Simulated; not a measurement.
`C=C(Cl)[SeH]`, charge 0, multiplicity 1.

**Question.** Give a relaxed structure at PBE0-D4/def2-TZVP. (Best estimate.)

**Answer.** The program gave:
Cartesian coordinates in Å:
```
C -0.908 -0.064 -0.757
C 0.236 0.057 -0.101
Cl 1.749 -0.246 -0.872
Se 0.305 0.689 1.691
H -1.850 0.089 -0.245
H -0.925 -0.313 -1.810
H 1.393 -0.211 2.094
```

Wall time of a run on this molecule: PBE0-D4/def2-TZVP vibrational analysis, 2.5 min. It ran on 2 threads of Arm Neoverse V1. Shared host; development build.
